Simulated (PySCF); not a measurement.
PySCF input file for H3Si2, SMILES [SiH][SiH2] (connectivity only; charge and spin as stated), neutral, multiplicity 2, PBE/def2-TZVPD. Geometry optimised at ωB97X-D3(BJ)/def2-TZVP. The isomer is the one that the SMILES or the coordinates give; other isomers of the formula were not compared.

```python
import numpy as np
from pyscf import gto, scf, dft, lo
from pyscf.data import radii
from pyscf.prop.polarizability import uks as pol

mol = gto.M(
    atom='''
    Si    0.10164936    1.22181458    0.00000000
    Si    0.00032525   -1.03581992   -0.00000000
    H    -1.41938176    1.22282556   -0.00000000
    H    -1.20363277   -1.90746029    0.00000000
    H     1.19536991   -1.91929059    0.00000000
    ''',
    basis='def2-TZVPD',
    charge=0,
    spin=1,
    max_memory=1600,
    verbose=4,
)
mf = dft.UKS(mol, xc='pbe').density_fit(auxbasis='def2-universal-jkfit')
mf.grids.level = 3
mf.conv_tol = 1e-10
mf.max_cycle = 100
mf.kernel()
fine, coarse = mf.grids, dft.Grids(mol).set(level=1).build(with_non0tab=True)
for _ in range(3):  # follow internal instabilities
    mf.grids = coarse
    mo, _, stable, _ = mf.stability(return_status=True, nroots=4)
    mf.grids = fine
    if stable:
        break
    mf.kernel(mf.make_rdm1(mo, mf.mo_occ))
mf.analyze()

dm = mf.make_rdm1()
dma, dmb = (dm[0], dm[1]) if dm.ndim == 3 else (dm / 2, dm / 2)
S, Zs, sl = mol.intor('int1e_ovlp'), mol.atom_charges(), mol.aoslice_by_atom()[:, 2:]
def atom_sum(d, blocks=sl):
    return np.array([d[p0:p1].sum() for p0, p1 in blocks])
pop = {'Mulliken': (atom_sum(np.diag(dma @ S)), atom_sum(np.diag(dmb @ S)))}
for name, c in (('lowdin', lo.orth_ao(mol, 'lowdin', pre_orth_ao=None)), ('meta_lowdin', lo.orth_ao(mol, 'meta_lowdin'))):
    c = S @ c
    pop[name] = (atom_sum(np.diag(c.T @ dma @ c)), atom_sum(np.diag(c.T @ dmb @ c)))

for name, (a, b) in pop.items():
    print(name, 'charges', (Zs - a - b).round(4), 'spin', (a - b).round(4))
PS, RS = (dma + dmb) @ S, (dma - dmb) @ S
mayer = np.array([[(PS[a:b, c:d] * PS[c:d, a:b].T + RS[a:b, c:d] * RS[c:d, a:b].T).sum() for c, d in sl] for a, b in sl])
c = S @ lo.orth_ao(mol, 'lowdin', pre_orth_ao=None)
wa, wb = c.T @ dma @ c, c.T @ dmb @ c
wiberg = np.array([[2 * (wa[a:b, e:f]**2 + wb[a:b, e:f]**2).sum() for e, f in sl] for a, b in sl])
for i in range(mol.natm):
    for j in range(i):
        if max(mayer[i, j], wiberg[i, j]) > 0.1:
            print(f'bond order {mol.atom_symbol(j)}{j + 1}-{mol.atom_symbol(i)}{i + 1}: Mayer {mayer[i, j]:.3f}, Wiberg (Lowdin) {wiberg[i, j]:.3f}')
# multipoles about the centre of nuclear charge
Zn = np.array([gto.charge(mol.atom_pure_symbol(i)) for i in range(mol.natm)])
O = Zn @ mol.atom_coords() / Zn.sum()
R = mol.atom_coords() - O
with mol.with_common_orig(O):
    r, rr = mol.intor('int1e_r'), mol.intor('int1e_rr').reshape(3, 3, mol.nao, mol.nao)
dip = (Zs @ R - np.einsum('xij,ij->x', r, dma + dmb)) * 2.541746473
q2 = np.einsum('a,ax,ay->xy', Zs, R, R) - np.einsum('xyij,ij->xy', rr, dma + dmb)
quad = (1.5 * q2 - 0.5 * np.trace(q2) * np.eye(3)) * 1.3450342
print('dipole / D', dip.round(4), 'traceless quadrupole (Buckingham) / D A', quad.round(4))
# charges fitted to the electrostatic potential on shells of 1.4 to 2.0 van der Waals radii
rv = radii.VDW[Zn]
leb = dft.LebedevGrid.MakeAngularGrid(50)[:, :3]
pts = np.vstack([p for s in (1.4, 1.6, 1.8, 2.0) for i in range(mol.natm) for p in [mol.atom_coord(i) + s * rv[i] * leb]
                 for p in [p[(np.linalg.norm(p[:, None] - mol.atom_coords(), axis=2) >= s * rv - 1e-6).all(1)]]])
A = 1 / np.linalg.norm(pts[:, None] - mol.atom_coords(), axis=2)
V = A @ Zs - np.hstack([np.einsum('gij,ij->g', mol.intor('int1e_grids', grids=p), dma + dmb) for p in np.array_split(pts, 40)])
n = mol.natm
esp = np.linalg.solve(np.block([[A.T @ A, np.ones((n, 1))], [np.ones((1, n)), np.zeros((1, 1))]]), np.r_[A.T @ V, mol.charge])[:n]
print('ESP charges', esp.round(4))
p = pol.Polarizability(mf)
p.max_cycle_cphf = 60
try:
    alpha = p.polarizability()
except RuntimeError as err:
    print('polarisability failed:', err)
```

Output:

```
PySCF version 2.14.0

[INPUT] verbose = 4
[INPUT] num. atoms = 5
[INPUT] num. electrons = 31
[INPUT] charge = 0
[INPUT] spin (= nelec alpha-beta = 2S) = 1
[INPUT] symmetry False subgroup None
[INPUT] Mole.unit = angstrom
[INPUT] Symbol           X                Y                Z      unit          X                Y                Z       unit  Magmom
[INPUT]  1 Si     0.101649360000   1.221814580000   0.000000000000 AA    0.192089451137   2.308894931200   0.000000000000 Bohr   0.0
[INPUT]  2 Si     0.000325250000  -1.035819920000   0.000000000000 AA    0.000614633422  -1.957415963169   0.000000000000 Bohr   0.0
[INPUT]  3 H     -1.419381760000   1.222825560000   0.000000000000 AA   -2.682242792603   2.310805406518   0.000000000000 Bohr   0.0
[INPUT]  4 H     -1.203632770000  -1.907460290000   0.000000000000 AA   -2.274536289852  -3.604577541583   0.000000000000 Bohr   0.0
[INPUT]  5 H      1.195369910000  -1.919290590000   0.000000000000 AA    2.258921747446  -3.626933568555   0.000000000000 Bohr   0.0

nuclear repulsion = 68.4432465887684
number of shells = 45
number of NR pGTOs = 171
number of NR cGTOs = 113
basis = def2-TZVPD
ecp = {}


[settings echo left out]
init E= -580.294425652145
  alpha nocc = 16  HOMO = -0.200728726510093  LUMO = -0.105664807516396
  beta  nocc = 15  HOMO = -0.235242353449339  LUMO = -0.200728726510093

WARN: HOMO -0.200728726510093 >= LUMO -0.200728726510093

cycle= 1 E= -580.388994953704  delta_E= -0.0946  |g|= 0.138  |ddm|= 1.12
  alpha nocc = 16  HOMO = -0.199617880226668  LUMO = -0.0784773365386933
  beta  nocc = 15  HOMO = -0.191721232189476  LUMO = -0.174836574431218
  HOMO = -0.191721232189  LUMO = -0.174836574431  gap/eV = 0.45945
cycle= 2 E= -580.387952832617  delta_E= 0.00104  |g|= 0.119  |ddm|= 0.306
  alpha nocc = 16  HOMO = -0.209767200574941  LUMO = -0.0819676470630473
  beta  nocc = 15  HOMO = -0.212804406038453  LUMO = -0.17139491790274
  HOMO = -0.209767200575  LUMO = -0.171394917903  gap/eV = 1.04416
[...]
MO #110 energy= 6.17214922365374   | 6.1770485221008    occ= 0 | 0
MO #111 energy= 6.23113647767146   | 6.23438654209594   occ= 0 | 0
MO #112 energy= 9.85363205151252   | 9.85907287635805   occ= 0 | 0
MO #113 energy= 10.2849554262527   | 10.2915386801987   occ= 0 | 0

To work with the spin densities directly, `use mulliken_meta_spin()` only printing them here.

 ** Mulliken spin pop alpha/beta on meta-lowdin orthogonal AOs **
 ** Mulliken Spin Density (per AO)  **
spin_pop of  0 Si 1s       -0.00000
spin_pop of  0 Si 2s       -0.00000
spin_pop of  0 Si 3s        0.01533
spin_pop of  0 Si 4s       -0.00050
spin_pop of  0 Si 5s       -0.00001
spin_pop of  0 Si 6s        0.00001
spin_pop of  0 Si 2px      -0.00000
spin_pop of  0 Si 2py      -0.00000
spin_pop of  0 Si 2pz       0.00001
spin_pop of  0 Si 3px       0.00305
spin_pop of  0 Si 3py      -0.03316
spin_pop of  0 Si 3pz       0.36947
spin_pop of  0 Si 4px      -0.00003
spin_pop of  0 Si 4py      -0.00045
spin_pop of  0 Si 4pz       0.00001
spin_pop of  0 Si 5px      -0.00002
spin_pop of  0 Si 5py       0.00005
spin_pop of  0 Si 5pz       0.00000
spin_pop of  0 Si 6px      -0.00000
spin_pop of  0 Si 6py       0.00000
spin_pop of  0 Si 6pz       0.00001
spin_pop of  0 Si 3dxy      0.00045
spin_pop of  0 Si 3dyz      0.00604
spin_pop of  0 Si 3dz^2     0.00059
spin_pop of  0 Si 3dxz      0.00027
spin_pop of  0 Si 3dx2-y2    0.00036
spin_pop of  0 Si 4dxy      0.00001
spin_pop of  0 Si 4dyz      0.00000
spin_pop of  0 Si 4dz^2    -0.00002
spin_pop of  0 Si 4dxz      0.00001
spin_pop of  0 Si 4dx2-y2   -0.00008
spin_pop of  0 Si 5dxy      0.00000
spin_pop of  0 Si 5dyz      0.00004
spin_pop of  0 Si 5dz^2     0.00000
spin_pop of  0 Si 5dxz      0.00000
spin_pop of  0 Si 5dx2-y2   -0.00001
spin_pop of  0 Si 4f-3      0.00002
spin_pop of  0 Si 4f-2      0.00000
spin_pop of  0 Si 4f-1     -0.00020
spin_pop of  0 Si 4f+0      0.00002
spin_pop of  0 Si 4f+1     -0.00003
spin_pop of  0 Si 4f+2      0.00007
spin_pop of  0 Si 4f+3      0.00001
spin_pop of  1 Si 1s       -0.00000
spin_pop of  1 Si 2s        0.00000
spin_pop of  1 Si 3s        0.03248
spin_pop of  1 Si 4s       -0.00077
spin_pop of  1 Si 5s        0.00012
spin_pop of  1 Si 6s        0.00003
spin_pop of  1 Si 2px      -0.00000
spin_pop of  1 Si 2py      -0.00000
spin_pop of  1 Si 2pz       0.00002
spin_pop of  1 Si 3px       0.01506
spin_pop of  1 Si 3py       0.00726
spin_pop of  1 Si 3pz       0.61977
spin_pop of  1 Si 4px      -0.00015
spin_pop of  1 Si 4py      -0.00049
spin_pop of  1 Si 4pz       0.00010
spin_pop of  1 Si 5px      -0.00004
spin_pop of  1 Si 5py       0.00002
spin_pop of  1 Si 5pz       0.00002
spin_pop of  1 Si 6px      -0.00001
spin_pop of  1 Si 6py      -0.00000
spin_pop of  1 Si 6pz       0.00002
spin_pop of  1 Si 3dxy      0.00025
spin_pop of  1 Si 3dyz      0.00354
spin_pop of  1 Si 3dz^2    -0.00099
spin_pop of  1 Si 3dxz      0.00000
spin_pop of  1 Si 3dx2-y2    0.00021
spin_pop of  1 Si 4dxy     -0.00004
spin_pop of  1 Si 4dyz      0.00000
spin_pop of  1 Si 4dz^2    -0.00009
spin_pop of  1 Si 4dxz      0.00000
spin_pop of  1 Si 4dx2-y2   -0.00006
spin_pop of  1 Si 5dxy     -0.00002
spin_pop of  1 Si 5dyz      0.00013
spin_pop of  1 Si 5dz^2    -0.00001
spin_pop of  1 Si 5dxz      0.00000
spin_pop of  1 Si 5dx2-y2    0.00001
spin_pop of  1 Si 4f-3      0.00024
spin_pop of  1 Si 4f-2      0.00000
spin_pop of  1 Si 4f-1     -0.00043
spin_pop of  1 Si 4f+0      0.00009
spin_pop of  1 Si 4f+1     -0.00012
spin_pop of  1 Si 4f+2      0.00015
spin_pop of  1 Si 4f+3      0.00004
spin_pop of  2 H 1s       -0.00909
spin_pop of  2 H 2s       -0.00004
spin_pop of  2 H 3s        0.00009
spin_pop of  2 H 2px      -0.00000
spin_pop of  2 H 2py       0.00000
spin_pop of  2 H 2pz       0.00013
spin_pop of  2 H 3px       0.00002
spin_pop of  2 H 3py       0.00004
spin_pop of  2 H 3pz       0.00000
spin_pop of  3 H 1s       -0.01307
spin_pop of  3 H 2s       -0.00003
spin_pop of  3 H 3s        0.00011
spin_pop of  3 H 2px      -0.00003
spin_pop of  3 H 2py      -0.00001
spin_pop of  3 H 2pz       0.00000
spin_pop of  3 H 3px       0.00003
spin_pop of  3 H 3py       0.00000
spin_pop of  3 H 3pz       0.00003
spin_pop of  4 H 1s       -0.01586
spin_pop of  4 H 2s       -0.00004
spin_pop of  4 H 3s        0.00006
spin_pop of  4 H 2px      -0.00003
spin_pop of  4 H 2py       0.00002
spin_pop of  4 H 2pz       0.00000
spin_pop of  4 H 3px       0.00002
spin_pop of  4 H 3py      -0.00002
spin_pop of  4 H 3pz       0.00003
 ** Mulliken Spin Density (per atom)  **
spin density of  0 Si =      0.36131
spin density of  1 Si =      0.67634
spin density of  2 H =     -0.00886
spin density of  3 H =     -0.01297
spin density of  4 H =     -0.01581
 ** Mulliken pop alpha/beta on meta-lowdin orthogonal AOs **
 ** Mulliken pop       alpha | beta **
pop of  0 Si 1s        0.99999 | 0.99999
pop of  0 Si 2s        0.99978 | 0.99978
pop of  0 Si 3s        0.84137 | 0.82604
pop of  0 Si 4s        0.00344 | 0.00394
pop of  0 Si 5s        0.00012 | 0.00013
pop of  0 Si 6s        0.00008 | 0.00007
pop of  0 Si 2px       0.99990 | 0.99990
pop of  0 Si 2py       0.99989 | 0.99989
pop of  0 Si 2pz       0.99987 | 0.99986
pop of  0 Si 3px       0.51574 | 0.51269
pop of  0 Si 3py       0.45404 | 0.48719
pop of  0 Si 3pz       0.36954 | 0.00007
pop of  0 Si 4px       0.00254 | 0.00257
pop of  0 Si 4py       0.00166 | 0.00212
pop of  0 Si 4pz       0.00004 | 0.00003
pop of  0 Si 5px       0.00016 | 0.00017
pop of  0 Si 5py       0.00020 | 0.00015
pop of  0 Si 5pz       0.00004 | 0.00003
pop of  0 Si 6px       0.00004 | 0.00004
pop of  0 Si 6py       0.00004 | 0.00004
pop of  0 Si 6pz       0.00002 | 0.00000
pop of  0 Si 3dxy      0.00200 | 0.00156
pop of  0 Si 3dyz      0.00604 | 0.00000
pop of  0 Si 3dz^2     0.00435 | 0.00376
pop of  0 Si 3dxz      0.00027 | 0.00000
pop of  0 Si 3dx2-y2    0.00583 | 0.00547
pop of  0 Si 4dxy      0.00040 | 0.00039
pop of  0 Si 4dyz      0.00000 | 0.00000
pop of  0 Si 4dz^2     0.00004 | 0.00007
pop of  0 Si 4dxz      0.00001 | 0.00000
pop of  0 Si 4dx2-y2    0.00038 | 0.00046
pop of  0 Si 5dxy      0.00008 | 0.00008
pop of  0 Si 5dyz      0.00004 | 0.00000
pop of  0 Si 5dz^2     0.00003 | 0.00003
pop of  0 Si 5dxz      0.00000 | 0.00000
pop of  0 Si 5dx2-y2    0.00032 | 0.00033
pop of  0 Si 4f-3      0.00016 | 0.00014
pop of  0 Si 4f-2      0.00000 | 0.00000
pop of  0 Si 4f-1      0.00004 | 0.00025
pop of  0 Si 4f+0      0.00002 | 0.00000
pop of  0 Si 4f+1      0.00009 | 0.00011
pop of  0 Si 4f+2      0.00007 | 0.00000
pop of  0 Si 4f+3      0.00023 | 0.00022
pop of  1 Si 1s        0.99999 | 0.99999
pop of  1 Si 2s        0.99978 | 0.99978
pop of  1 Si 3s        0.63686 | 0.60438
pop of  1 Si 4s        0.00186 | 0.00264
pop of  1 Si 5s        0.00040 | 0.00027
pop of  1 Si 6s        0.00016 | 0.00013
pop of  1 Si 2px       0.99989 | 0.99989
pop of  1 Si 2py       0.99990 | 0.99990
pop of  1 Si 2pz       0.99988 | 0.99986
pop of  1 Si 3px       0.44533 | 0.43027
pop of  1 Si 3py       0.48690 | 0.47964
pop of  1 Si 3pz       0.61983 | 0.00006
pop of  1 Si 4px       0.00344 | 0.00359
pop of  1 Si 4py       0.00354 | 0.00403
pop of  1 Si 4pz       0.00013 | 0.00003
pop of  1 Si 5px       0.00042 | 0.00046
pop of  1 Si 5py       0.00009 | 0.00007
pop of  1 Si 5pz       0.00005 | 0.00003
pop of  1 Si 6px       0.00004 | 0.00004
pop of  1 Si 6py       0.00003 | 0.00003
pop of  1 Si 6pz       0.00002 | 0.00000
pop of  1 Si 3dxy      0.00496 | 0.00471
pop of  1 Si 3dyz      0.00354 | 0.00000
pop of  1 Si 3dz^2     0.00102 | 0.00201
pop of  1 Si 3dxz      0.00000 | 0.00000
pop of  1 Si 3dx2-y2    0.00262 | 0.00242
pop of  1 Si 4dxy      0.00185 | 0.00189
pop of  1 Si 4dyz      0.00000 | 0.00000
pop of  1 Si 4dz^2     0.00013 | 0.00021
pop of  1 Si 4dxz      0.00000 | 0.00000
pop of  1 Si 4dx2-y2    0.00017 | 0.00023
pop of  1 Si 5dxy      0.00034 | 0.00035
pop of  1 Si 5dyz      0.00013 | 0.00000
pop of  1 Si 5dz^2     0.00002 | 0.00003
pop of  1 Si 5dxz      0.00000 | 0.00000
pop of  1 Si 5dx2-y2    0.00006 | 0.00005
pop of  1 Si 4f-3      0.00088 | 0.00064
pop of  1 Si 4f-2      0.00000 | 0.00000
pop of  1 Si 4f-1      0.00010 | 0.00053
pop of  1 Si 4f+0      0.00009 | 0.00000
pop of  1 Si 4f+1      0.00013 | 0.00026
pop of  1 Si 4f+2      0.00015 | 0.00000
pop of  1 Si 4f+3      0.00028 | 0.00024
pop of  2 H 1s        0.52293 | 0.53203
pop of  2 H 2s        0.00158 | 0.00162
pop of  2 H 3s        0.00053 | 0.00044
pop of  2 H 2px       0.00106 | 0.00106
pop of  2 H 2py       0.00037 | 0.00037
pop of  2 H 2pz       0.00013 | 0.00000
pop of  2 H 3px       0.00057 | 0.00055
pop of  2 H 3py       0.00043 | 0.00039
pop of  2 H 3pz       0.00000 | 0.00000
pop of  3 H 1s        0.52019 | 0.53326
pop of  3 H 2s        0.00195 | 0.00198
pop of  3 H 3s        0.00052 | 0.00041
pop of  3 H 2px       0.00109 | 0.00112
pop of  3 H 2py       0.00055 | 0.00056
pop of  3 H 2pz       0.00000 | 0.00000
pop of  3 H 3px       0.00032 | 0.00029
pop of  3 H 3py       0.00054 | 0.00054
pop of  3 H 3pz       0.00004 | 0.00000
pop of  4 H 1s        0.51862 | 0.53449
pop of  4 H 2s        0.00182 | 0.00186
pop of  4 H 3s        0.00035 | 0.00029
pop of  4 H 2px       0.00099 | 0.00102
pop of  4 H 2py       0.00062 | 0.00060
pop of  4 H 2pz       0.00001 | 0.00000
pop of  4 H 3px       0.00042 | 0.00041
pop of  4 H 3py       0.00044 | 0.00045
pop of  4 H 3pz       0.00003 | 0.00000
In total            16.00000 | 15.00000
 [note: PySCF takes these on meta-Lowdin orbitals]
 ** Mulliken atomic charges   ( Nelec_alpha | Nelec_beta ) **
charge of  0Si =     -0.05647  (     7.20889      6.84758 )
charge of  1Si =      0.24630  (     7.21502      6.53868 )
charge of  2H =     -0.06407  (     0.52760      0.53647 )
charge of  3H =     -0.06334  (     0.52519      0.53816 )
charge of  4H =     -0.06241  (     0.52330      0.53911 )
Dipole moment(X, Y, Z, Debye): -0.17076, -1.16564, -0.00000
Mulliken charges [-0.116   0.048   0.0187  0.0266  0.0227] spin [ 0.3746  0.6687 -0.0223 -0.0095 -0.0115]
lowdin charges [ 0.2532  0.3206 -0.2458 -0.1609 -0.1671] spin [0.3557 0.5405 0.0273 0.0393 0.0373]
meta_lowdin charges [-0.0565  0.2463 -0.0641 -0.0633 -0.0624] spin [ 0.3613  0.6763 -0.0089 -0.013  -0.0158]
bond order Si1-Si2: Mayer 1.390, Wiberg (Lowdin) 1.876
bond order Si1-H3: Mayer 0.926, Wiberg (Lowdin) 1.192
bond order Si2-H3: Mayer 0.054, Wiberg (Lowdin) 0.367
bond order Si1-H4: Mayer 0.055, Wiberg (Lowdin) 0.199
bond order Si2-H4: Mayer 0.898, Wiberg (Lowdin) 1.048
bond order Si1-H5: Mayer 0.036, Wiberg (Lowdin) 0.192
bond order Si2-H5: Mayer 0.912, Wiberg (Lowdin) 1.061
bond order H4-H5: Mayer 0.017, Wiberg (Lowdin) 0.155
dipole / D [-0.1708 -1.1656 -0.    ] traceless quadrupole (Buckingham) / D A [[-1.7917 -1.3088  0.    ]
 [-1.3088 -1.6833 -0.    ]
 [ 0.     -0.      3.475 ]]
ESP charges [-0.1587  0.3261 -0.0135 -0.0769 -0.0769]
Isotropic polarizability 74.8692291924
Polarizability anisotropy 44.4605747455
```

The run converged.
